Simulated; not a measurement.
Consider the ligand exchange at a Ga–C bond: `O/[C]([GaH2])=N/[SiH3]` + `NBO` → `OB[NH][GaH2]` + `O/C=N/[SiH3]`.

Isolated molecules relaxed with PBE0-D4/def2-TZVP; ΔE leaves out vibrations. CCSD(T)/CBS is the MP2 limit (def2-TZVPP, def2-QZVPP) plus CCSD(T) − MP2 in def2-TZVPP, frozen cores. This one scheme is used for every species. Double bonds are as drawn, so ΔE can hold a change between cis and trans. Functionals use def2-TZVPP. B3LYP here is the variant with VWN-RPA as its local correlation; programs differ in this. For Ga outer-core shells are correlated without core-valence functions, which leaves a few kJ/mol of doubt a bond. Scalar relativity is left out up to krypton. One conformer a species, not always the lowest. Close contacts that the SMILES don't draw, and that count in the energies: Ga···O 2.21 Å in `OB[NH][GaH2]`.

Question: Is it downhill or uphill in electronic energy at CCSD(T)/CBS, and by how much? (Estimate.)

Answer: Computed: Downhill: ΔE = -8.6 kcal/mol.

Question: What do these levels give: PBE-D4, r2SCAN-D4, PBE0-D4, B3LYP-D4, ωB97X-V, PBE, PBE0, HF/def2-TZVPP, CCSD/def2-TZVPP, HF/def2-QZVPP, HF/CBS(def2), CCSD/CBS(def2)? (Best estimate.)

Answer: The calculation gave: PBE-D4 -5.3, r2SCAN-D4 -8.0, PBE0-D4 -6.9, B3LYP-D4 -7.6, ωB97X-V -9.1, PBE -5.9, PBE0 -7.5, HF/def2-TZVPP -13.4, CCSD/def2-TZVPP -10.3, HF/def2-QZVPP -13.3, HF/CBS(def2) -13.3, CCSD/CBS(def2) -9.2 kcal/mol.

Largest T1 diagnostic among the species: 0.015.

In def2-TZVPP, CCSD(T) changes the Hartree–Fock value by +3.8 kcal/mol (the triples alone add +0.6 kcal/mol) and MP2 changes it by +3.2 kcal/mol. The D4 term adds +1.0 kcal/mol with B3LYP and +0.6 kcal/mol with PBE0; it sums over pairs of atoms, weighted by their polarisabilities, and B3LYP, whose exchange is more repulsive, gets the larger term. From PBE to PBE0 (25 % exact exchange), in def2-TZVPP and without D4, ΔE moves by −1.6 kcal/mol.

Wall times of runs on species here (7 to 11 atoms): PBE-D4/def2-TZVPP single point (4 runs), 1.5 to 3.4 s each on 2 to 4 threads; r2SCAN-D4/def2-TZVPP single point (4 runs), 2.9 to 7 s each on 2 to 4 threads; MP2/def2-QZVPP single point (3 runs), 21 to 28 s each on 2 to 4 threads; PBE0-D4/def2-TZVP vibrational analysis (3 runs), 62 s to 2.4 min each on 2 threads. They ran on Arm Neoverse V1 or Arm Neoverse V2 (where recorded). Some hosts were shared, and the program was a development build.
